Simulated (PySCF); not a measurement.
## Pa⁶⁶⁺: ionisation energy

Pa⁶⁶⁺ [Ar] 3d7 (4F) → Pa⁶⁷⁺ [Ar] 3d6 (5D), as a difference of total energies. Calculation: PySCF 2.14, in an even-tempered Gaussian basis (17 s from 20 bohr⁻², ratio 2.5; 13 p from 26 bohr⁻², ratio 2.5; 7 d from 26 bohr⁻², ratio 2.5; 4 f from 100 bohr⁻², ratio 2.7; 3 g from 150 bohr⁻², ratio 2.7); scalar relativity by spin-free X2C-1e. Correlated levels: outer shells: [Ne] frozen; virtual orbitals above 40 to 60 times the deepest correlated orbital energy dropped. The calculations carry no spin-orbit coupling.

```
                method  ionisation energy (eV)
                   UHF                  7760.3
                   LDA                  7758.1
                   PBE                  7760.0
                  PBE0                  7760.7
                r2SCAN                  7762.8
                 M06-L                  7762.3
                  PW91                  7761.1
    MP2 (outer shells)                  7761.5
SCS-MP2 (outer shells)                  7761.7
```

Spin-orbit coupling is strong in these open shells (close to jj coupling). The scalar numbers leave it out and a first-order estimate fails, so it can dominate the gap to the real levels.

Breit and QED terms and the two-electron picture change are absent.

For comparison: 7690 ± 40 eV (theoretical estimate listed by NIST; NIST Atomic Spectra Database, ionization energies).
